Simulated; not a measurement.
Bh+, configuration [Rn] 5f14 6d4 7s2 (the NIST ground configuration).

All-electron calculation, scalar-relativistic Kohn-Sham, PBE, spin-polarised, spherical densities, finite nucleus; open shells are filled with parallel spins first (spin-orbit coupling, left out, can overturn this in heavy ions); Fermi nuclear charge, rms radius 5.97 fm (estimated from 0.836 A^(1/3) + 0.57 fm). Program: a radial shooting solver on a logarithmic mesh with Libxc functionals.

Energy parts (eV):
total: -1128716.80
kinetic: 1439553.69
electron-nucleus: -2958526.00
Hartree: 407261.75
exchange-correlation: -17006.24

Orbitals (lengths in bohr, moments of r in powers of bohr; <r^-3> diverges for s and p1/2; r(max) is where P^2 peaks):
\begin{tabular}{lrrrrrr}
orbital & occ. & eigenvalue (eV) & r(max) & <r^-3> & <r^4> & <r^2> \\ \hline
1s up & 1 & -169873.4 & 0.005940 & - & 8.308e-08 & 0.0001649 \\
1s down & 1 & -169873.4 & 0.005940 & - & 8.308e-08 & 0.0001649 \\
2s up & 1 & -33826.21 & 0.03748 & - & 0.00001044 & 0.002412 \\
2s down & 1 & -33826.11 & 0.03748 & - & 0.00001044 & 0.002412 \\
2p up & 3 & -26220.19 & 0.03389 & 93240 & 0.00001160 & 0.002397 \\
2p down & 3 & -26220.10 & 0.03389 & 93240 & 0.00001160 & 0.002397 \\
3s up & 1 & -8949.285 & 0.1077 & - & 0.0003689 & 0.01559 \\
3s down & 1 & -8949.256 & 0.1077 & - & 0.0003689 & 0.01559 \\
3p up & 3 & -6904.577 & 0.1147 & 24050 & 0.0005119 & 0.01808 \\
3p down & 3 & -6904.547 & 0.1147 & 24050 & 0.0005119 & 0.01808 \\
3d up & 5 & -5537.761 & 0.09467 & 2257 & 0.0004075 & 0.01533 \\
3d down & 5 & -5537.698 & 0.09467 & 2257 & 0.0004075 & 0.01533 \\
4s up & 1 & -2489.823 & 0.2386 & - & 0.006968 & 0.06995 \\
4s down & 1 & -2489.747 & 0.2386 & - & 0.006968 & 0.06995 \\
4p up & 3 & -1826.682 & 0.2632 & 6832 & 0.01076 & 0.08629 \\
4p down & 3 & -1826.614 & 0.2632 & 6832 & 0.01076 & 0.08629 \\
4d up & 5 & -1305.871 & 0.2657 & 600.5 & 0.01311 & 0.09306 \\
4d down & 5 & -1305.789 & 0.2657 & 600.5 & 0.01311 & 0.09306 \\
4f up & 7 & -803.8401 & 0.2251 & 140.4 & 0.01239 & 0.08546 \\
4f down & 7 & -803.7629 & 0.2251 & 140.4 & 0.01239 & 0.08546 \\
5s up & 1 & -617.2926 & 0.4790 & - & 0.1056 & 0.2757 \\
5s down & 1 & -617.1032 & 0.4790 & - & 0.1056 & 0.2757 \\
5p up & 3 & -399.9889 & 0.5430 & 1872 & 0.1872 & 0.3641 \\
5p down & 3 & -399.8293 & 0.5431 & 1871 & 0.1872 & 0.3641 \\
5d up & 5 & -215.0912 & 0.6002 & 142.0 & 0.3380 & 0.4777 \\
5d down & 5 & -214.9375 & 0.6002 & 142.0 & 0.3368 & 0.4772 \\
5f up & 7 & -45.8137 & 0.6861 & 21.44 & 1.219 & 0.8184 \\
5f down & 7 & -45.3744 & 0.6856 & 21.65 & 1.165 & 0.8047 \\
6s up & 1 & -107.3000 & 0.9760 & - & 2.183 & 1.240 \\
6s down & 1 & -106.3869 & 0.9735 & - & 2.129 & 1.226 \\
6p up & 3 & -53.8331 & 1.191 & 319.5 & 5.852 & 1.989 \\
6p down & 3 & -52.0327 & 1.183 & 329.2 & 5.672 & 1.956 \\
6d up & 4 & -13.9172 & 1.637 & 11.90 & 39.38 & 4.779 \\
6d down & 0 & -11.5427 & 1.626 & 11.74 & 47.12 & 5.087 \\
7s up & 1 & -15.6990 & 2.340 & - & 92.84 & 7.902 \\
7s down & 1 & -13.7388 & 2.383 & - & 110.3 & 8.523 \\
\end{tabular}

The highest occupied level is 7s down at -13.739 eV. For comparison, the ionisation energy in NIST's Atomic Spectra Database is 17.5 eV (semi-empirical). In exact Kohn-Sham theory the highest level is minus the ionisation energy, but local and semilocal functionals leave it too shallow, through self-interaction and a potential that decays too fast; potentials with the right tail come closer. Summed over all electrons, <r^2> = 71.81 bohr^2, which gives a Langevin (diamagnetic) susceptibility term of -56.9 x 10^-6 cm^3/mol.

The calculation behind this needed 0.38 s of wall time on one thread (processor not recorded).
